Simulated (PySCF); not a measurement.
H₂B, charge +1, singlet, at a GFN2-xTB geometry (a state made from the parent by changing its charge); CISD/def2-SVP (PySCF).

PySCF was given this input:
```python
from pyscf import gto, scf, ci

mol = gto.Mole()
mol.atom = '''
    B     0.000000    0.000000    0.000000
    H    -0.000000   -0.000000   -1.175355
    H     0.000000    0.000000    1.175355
'''
mol.basis = 'def2-svp'
mol.charge = 1
mol.spin = 0
mol.verbose = 4
mol.build()

mf = scf.RHF(mol)
mf.kernel()

myci = ci.CISD(mf)
myci.kernel()
print('E(CISD) = %.10f' % myci.e_tot)
```

**Question.** What does PySCF print? Leave out banner, timings and long lists.

**Answer.** 
```
PySCF version 2.14.0

[INPUT] verbose = 4
[INPUT] num. atoms = 3
[INPUT] num. electrons = 6
[INPUT] charge = 1
[INPUT] spin (= nelec alpha-beta = 2S) = 0
[INPUT] symmetry False subgroup None
[INPUT] Mole.unit = angstrom
[INPUT] Symbol           X                Y                Z      unit          X                Y                Z       unit  Magmom
[INPUT]  1 B      0.000000000000   0.000000000000   0.000000000000 AA    0.000000000000   0.000000000000   0.000000000000 Bohr   0.0
[INPUT]  2 H      0.000000000000   0.000000000000  -1.175355000000 AA    0.000000000000   0.000000000000  -2.221099049138 Bohr   0.0
[INPUT]  3 H      0.000000000000   0.000000000000   1.175355000000 AA    0.000000000000   0.000000000000   2.221099049138 Bohr   0.0

nuclear repulsion = 4.72738935441633
number of shells = 12
number of NR pGTOs = 38
number of NR cGTOs = 24
basis = def2-svp
ecp = {}

******** <class 'pyscf.scf.hf.RHF'> ********
method = RHF
initial guess = minao
damping factor = 0
level_shift factor = 0
DIIS = <class 'pyscf.scf.diis.CDIIS'>
diis_start_cycle = 1
diis_space = 8
diis_damp = 0
SCF conv_tol = 1e-09
SCF conv_tol_grad = None
SCF max_cycles = 50
direct_scf = True
direct_scf_tol = 1e-13
Set gradient conv threshold to 3.16228e-05
Initial guess from minao.
init E= -25.4914070138353
  HOMO = -0.424684170112818  LUMO = -0.00499818214261218  gap/eV = 11.42024
cycle= 1 E= -25.3953347294512  delta_E= 0.0961  |g|= 0.313  |ddm|= 1.33
  HOMO = -0.934360845216241  LUMO = -0.301687037440393  gap/eV = 17.21593
cycle= 2 E= -25.4461289002768  delta_E= -0.0508  |g|= 0.0538  |ddm|= 0.469
  HOMO = -0.900330610855965  LUMO = -0.241060205175501  gap/eV = 17.93966
cycle= 3 E= -25.4477476305701  delta_E= -0.00162  |g|= 0.0085  |ddm|= 0.105
  HOMO = -0.901064733505903  LUMO = -0.242437684464181  gap/eV = 17.92215
cycle= 4 E= -25.4477910844406  delta_E= -4.35e-05  |g|= 0.000886  |ddm|= 0.0191
  HOMO = -0.901514568392307  LUMO = -0.242653853462995  gap/eV = 17.92851
cycle= 5 E= -25.447791510651  delta_E= -4.26e-07  |g|= 5.13e-05  |ddm|= 0.00203
  HOMO = -0.901526163776773  LUMO = -0.242661728318698  gap/eV = 17.92861
cycle= 6 E= -25.4477915116979  delta_E= -1.05e-09  |g|= 2.04e-06  |ddm|= 0.000132
  HOMO = -0.901527344880473  LUMO = -0.242661848274715  gap/eV = 17.92864
cycle= 7 E= -25.4477915116995  delta_E= -1.63e-12  |g|= 1.19e-07  |ddm|= 4.83e-06
  HOMO = -0.901527280355222  LUMO = -0.242661879636595  gap/eV = 17.92864
Extra cycle  E= -25.4477915116995  delta_E= 7.11e-15  |g|= 2.73e-08  |ddm|= 4.58e-07
converged SCF energy = -25.4477915116995

******** <class 'pyscf.ci.cisd.RCISD'> ********
CISD nocc = 3, nmo = 24
max_cycle = 50
direct = 0
conv_tol = 1e-09
max_cycle = 50
max_space = 12
lindep = 0
nroots = 1
Init t2, MP2 energy = -0.0577345745078833
RCISD converged
E(RCISD) = -25.52162842422969  E_corr = -0.07383691253017381
E(CISD) = -25.5216284242
```
